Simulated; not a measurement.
C6H10MnO6 (relaxed from a model of cis-Mn(H2O)2(malonaldehydate)2, whose bonding it doesn't keep). The state is a doublet with charge 0. Geometry r2SCAN-D4/def2-SVP; atoms count from 1.

Cartesian coordinates in Å:
```
Mn 0.390 -0.634 0.469
O 0.264 -0.783 -2.843
H 1.150 -0.496 -2.555
H -0.294 -0.162 -2.326
O 0.289 -2.259 -0.741
H 0.230 -1.878 -1.680
H -0.503 -2.792 -0.586
O -0.919 0.351 -0.609
C -2.163 0.366 -0.284
C -2.745 -0.270 0.818
C -2.065 -1.132 1.699
O -0.826 -1.439 1.644
H -2.828 0.937 -0.960
H -3.819 -0.136 0.970
H -2.650 -1.632 2.493
O 1.828 -0.042 -0.673
C 2.474 1.056 -0.520
C 2.348 1.942 0.553
C 1.477 1.714 1.631
O 0.656 0.748 1.748
H 3.220 1.286 -1.304
H 2.990 2.825 0.577
H 1.497 2.427 2.477
```

The charge 0 doublet is spin-contaminated (final ⟨S²⟩ up to 1.45, 0.75 for a pure state). In the doublet geometry the species has come apart into loosely held pieces. The name describes the sextet; other states may take another shape. At PBE0-D4/def2-TZVP a sextet of charge 0 lies 2.17 eV below the doublet, each at its own geometry.

**Question.** Estimate the Mulliken populations from the PBE0/def2-TZVP orbitals of the program.

**Answer.** 
```tsv
atom	charge (e)	spin (α − β)	d electrons
Mn1	0.61	1.13	5.55
O2	-0.63	0.00	–
H3	0.35	0.00	–
H4	0.35	0.00	–
O5	-0.56	-0.01	–
H6	0.37	0.00	–
H7	0.35	0.00	–
O8	-0.46	-0.04	–
C9	0.15	-0.03	–
C10	-0.25	0.02	–
C11	0.15	-0.04	–
O12	-0.38	0.00	–
H13	0.12	0.00	–
H14	0.13	0.00	–
H15	0.12	0.00	–
O16	-0.47	0.01	–
C17	0.18	-0.02	–
C18	-0.27	0.01	–
C19	0.17	-0.02	–
O20	-0.36	-0.03	–
H21	0.11	0.00	–
H22	0.13	0.00	–
H23	0.11	0.00	–
```
Mulliken values depend strongly on the basis.

**Question.** Where does the spin sit?

**Answer.** Summed by element: Mn 1.13, O -0.07, H 0.00, C -0.07, of 1 unpaired in all. Largest on single atoms: Mn1 1.13, O8 -0.04, C11 -0.04.

**Question.** And the Mayer bond orders between heavy atoms (over 0.3)?

**Answer.** Mn1–O5 0.39 (2.03 Å); Mn1–O8 0.49 (1.96 Å); Mn1–O12 0.60 (1.87 Å); Mn1–O16 0.51 (1.93 Å); Mn1–O20 0.59 (1.90 Å); O8–C9 1.40 (1.29 Å); C9–C10 1.42 (1.40 Å); C10–C11 1.34 (1.41 Å); C11–O12 1.47 (1.28 Å); O16–C17 1.41 (1.28 Å); C17–C18 1.43 (1.40 Å); C18–C19 1.35 (1.40 Å); C19–O20 1.49 (1.27 Å).
